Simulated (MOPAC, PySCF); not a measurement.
C₅H₁₀, SMILES `C[C@@H]1C[C@@H]1C`, neutral singlet in the gas phase. 

Cartesian coordinates (Å):
```xyz
15

C      1.5328    -0.1877    -0.7196
C      0.8166     0.2071     0.5407
C     -0.1146    -0.7468     1.2298
C     -0.6592     0.4887     0.5750
C     -1.5261     0.3961    -0.6485
H      0.9309    -0.8586    -1.3351
H      1.7836     0.6857    -1.3284
H      2.4648    -0.7096    -0.4866
H      1.4095     0.8304     1.2035
H     -0.3063    -1.6906     0.7300
H     -0.1014    -0.8093     2.3110
H     -0.9506     1.2808     1.2584
H     -1.2417    -0.4439    -1.2846
H     -1.4649     1.3056    -1.2528
H     -2.5733     0.2520    -0.3694
```
Charge 0, multiplicity 1.

All levels are single points at this geometry (PBE0-D3(BJ)/def2-TZVP); Pople sets use spherical d functions. Orbital energies aren't observables, and empty levels follow the basis.

M06-2X/6-31G* in PySCF gives HOMO (eV) = -8.62.

Problem. Estimate the HOMO (eV) from each of these levels: PBE-D3(BJ)/def2-TZVP in PySCF; PBE0-D3(BJ)/def2-TZVP in PySCF; B3LYP/6-311+G** in PySCF; B3LYP/6-31G* in PySCF; HF/STO-3G in PySCF; AM1 in MOPAC; PM3 in MOPAC; PM6 in MOPAC.

Solution. 
```tsv
level	HOMO (eV)
PBE-D3(BJ)/def2-TZVP in PySCF	-6.33
PBE0-D3(BJ)/def2-TZVP in PySCF	-7.60
B3LYP/6-311+G** in PySCF	-7.40
B3LYP/6-31G* in PySCF	-7.14
HF/STO-3G in PySCF	-9.54
AM1 in MOPAC	-10.62
PM3 in MOPAC	-10.86
PM6 in MOPAC	-10.44
```
